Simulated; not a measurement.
Reaction (formal exchange of groups at a B–H bond): `BSC#C` + `C[SiH2]OC(F)(F)F` → `C#CSB[SiH2]C` + `OC(F)(F)F`

Computed with an electronic-structure code on PBE0-D4/def2-TZVP structures; ΔE is electronic, products minus reactants. CCSD(T)/CBS adds triple-zeta CCSD(T) − MP2 to the extrapolated MP2 energy (def2 sets, frozen cores). Functionals use def2-TZVPP. HSE06 is defined as in plane-wave codes. One conformer a species, not always the lowest.

```tsv
level	ΔE (kJ/mol)
HSE06-D4	88.7
PBE-QIDH	97.8
BHLYP	122.9
MP2/CBS(def2)	100.8
```

Task: What does CCSD(T)/CBS give? (An estimate is asked.)

Result: The calculation gave: +102.0 kJ/mol. The listed levels differ from it by -13.3, -4.2, 20.9, -1.2 kJ/mol.

Largest T1 diagnostic among the species: 0.014.

From PBE to PBE0 (25 % exact exchange), in def2-TZVPP and without D4, ΔE moves by +5.2 kJ/mol. At CCSD(T), def2-SVP lies −14.5 kJ/mol from the extrapolated value and def2-TZVPP −0.9 kJ/mol.

CCSD(T)/CBS has its own doubt, a few kJ/mol and more with outer-core shells, so smaller differences from it don't rank the levels.

Wall times of runs on species here: PBE0-D4/def2-TZVP vibrational analysis (3 runs), 60 s to 4.9 min each. They ran on 2 to 4 threads of Intel Xeon Platinum 8259CL (where recorded). Some shared hosts; development build.
